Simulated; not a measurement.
Question: Method: scalar-relativistic Kohn-Sham, LB94 model potential, spin-unpolarised, spherical densities, finite nucleus; Fermi nuclear charge, rms radius of each element as measured or else 0.836 A^(1/3) + 0.57 fm; computed with a radial shooting solver on a logarithmic mesh with Libxc functionals. Response by self-consistent Sternheimer equations with the Hartree and adiabatic LDA kernel, the relativistic mass of each level held fixed and spin-orbit coupling left out. For heavy and open-shell atoms this level of theory can miss by tens of per cent. Estimate the static dipole polarisabilities of Pt+ ([Xe] 4f14 5d9) and Sm2+ ([Xe] 4f6) and the C6 coefficients of the three pairs.

Answer: alpha = 14.05 and 9.626 bohr^3; C6 = 104.2 (Pt+-Pt+), 75.51 (Pt+-Sm2+), 55.31 (Sm2+-Sm2+) hartree bohr^6.

Run times: of two timed runs behind this, the shorter needed 0.76 s of wall time and the longer 4.2 s, on one thread (processor not recorded).
